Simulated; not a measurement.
An input meant for the cluster W₂Cl (charge 0, doublet; atoms displaced at random, 0.08 Å in each coordinate).

```yaml
crystal:
  periodic: [false, false, false]
  atoms:
    - {symbol: W, position_ang: [3.636845, -4.526531, -1.477388]}
    - {symbol: W, position_ang: [0.949857, -2.946982, 0.757218]}
    - {symbol: Cl, position_ang: [3.364675, -8.090932, 1.509966]}
basis:
  gaussian: {orbitals: def2-mTZVPP}
magnetization: {spin_polarized: true, initial_magnetization: 1}
hamiltonian: {xc: {name: PBE0}}
scf: {omitted_lower_state_checks: [starts]}
output: {forces: true}
```

```sh
$ dft run in.yaml --threads 4 --pin off --events-out ev --progress --plain --max-ram 3916MiB
```

It prints (some lines left out):

```
Functional definition: PBE0
1061 factors; integrals over basis functions are off by at most 5.6e-5 eV
mean field evaluation 1: about -16147.2188 eV, gradient 1.8e1 eV
mean field evaluation 2: about -15899.4730 eV, gradient 1.1e2 eV
mean field evaluation 4: about -16150.3552 eV, gradient 1.8e1 eV
mean field evaluation 8: about -16153.0635 eV, gradient 6.3e0 eV
mean field evaluation 16: about -16155.3733 eV, gradient 1.2e1 eV
mean field evaluation 32: about -16157.5049 eV, gradient 3.6e-1 eV
mean field evaluation 64: about -16157.5201 eV, gradient 3.9e-7 eV
mean field -16157.52012279 eV, -593.7779125519 hartree, gradient 5.7e-10 eV, S^2 5.367520; 0 other end points of the search recorded, 0 dependent functions left out
reference -16157.52015521 eV, -593.7779137433 hartree; 23, 22 occupied and 76, 77 virtual orbitals, 1061 factors
Total energy: -16157.52015521 eV, -593.7779137433 hartree
Atom 0 at     3.636845    -4.526531    -1.477388 Å, force    -0.476826    -0.027920     0.625042 eV/Å
Atom 1 at     0.949857    -2.946982     0.757218 Å, force     0.462720    -0.284993    -0.375192 eV/Å
Atom 2 at     3.364675    -8.090932     1.509966 Å, force     0.014107     0.312912    -0.249851 eV/Å
Dipole moment:    -0.183038     1.413839    -0.810926 e Å
Checks for a lower state left out: starts
```

(1) What is wrong with this run?

Answers

(1) The coordinates are in bohr but typed as ångström. The run converged. The result belongs to that input, not to the species as meant. The charge 0 doublet is spin-contaminated (final ⟨S²⟩ up to 5.37, 0.75 for a pure state).

The calculation behind this (3 atoms in its input) took 34 s on 4 threads of Arm Neoverse V1. The host was shared, and the program was a development build.
